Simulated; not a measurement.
Total energies of CH₇FGeSi, SMILES `F[SiH2][CH2][GeH3]`.

Z-matrix (Å, degrees):
```
Si
C 1 1.849
F 1 1.604 2 110.2
H 1 1.484 2 111.0 3 118.7
H 1 1.484 2 111.0 3 -118.7
Ge 2 1.964 1 113.7 3 179.8
H 2 1.094 1 109.8 3 59.0
H 2 1.094 1 109.9 3 -59.3
H 6 1.538 2 110.0 1 60.4
H 6 1.537 2 109.5 1 -179.6
H 6 1.538 2 110.0 1 -59.7
```

Total charge 0; spin multiplicity 1. Correlated methods include outer-core shells of Ge, which these sets cover unevenly. Scalar relativity is left out up to krypton. The geometry is a stationary point of PBE0-D4/def2-TZVP. It is one conformer, not always the lowest. Basis def2-TZVPP.

RPA on PBE orbitals: Hartree–Fock energy of these orbitals -2505.75581 Eh, correlation -1.35051 Eh (frozen core).

| functional | energy without D4 (Eh) | D4 term (kJ/mol) |
| --- | --- | --- |
| LDA (SPW92) | -2503.40974 | – |
| PBE | -2508.15550 | -21.3 |
| revPBE | -2508.51261 | -61.2 |
| BLYP | -2508.79521 | -46.4 |
| r2SCAN | -2508.68597 | -5.2 |
| B97M-V | -2508.29571 | – |
| PBE0 | -2508.25425 | -18.1 |
| B3LYP | -2508.86498 | -34.5 |
| r2SCANh | -2508.67061 | -5.5 |
| r2SCAN0 | -2508.64902 | -6.1 |
| HSE06 (plane-wave form) | -2508.24087 | -16.9 |
| BHLYP | -2508.70853 | -27.7 |
| CAM-B3LYP | -2508.87032 | -18.5 |
| LC-ωPBE | -2508.35384 | – |
| ωB97X-V | -2508.51090 | – |
| ωB97M-V | -2508.58975 | – |
| B2PLYP | -2508.20536 | – |
| PBE-QIDH | -2507.83146 | – |

B3LYP takes the VWN-RPA correlation (the form of Gaussian; ORCA's B3LYP/G). HSE06 is the plane-wave form, built on full-range PBE exchange. The double hybrids freeze the cores in their second-order part.

LC-ωPBE has ω = 0.4 bohr⁻¹.

Wall times of runs on this molecule (11 atoms): PBE0-D4/def2-TZVPP single point, 2.7 s; B97M-V/def2-TZVPP single point, 7 s; wB97X-V/def2-TZVPP single point, 7 s; wB97M-V/def2-TZVPP single point, 10 s; PBE0-D4/def2-TZVP relaxation, 17 s; PBE0-D4/def2-TZVP vibrational analysis, 2.2 min. They ran on 4 threads (processor not recorded). The program was a development build.
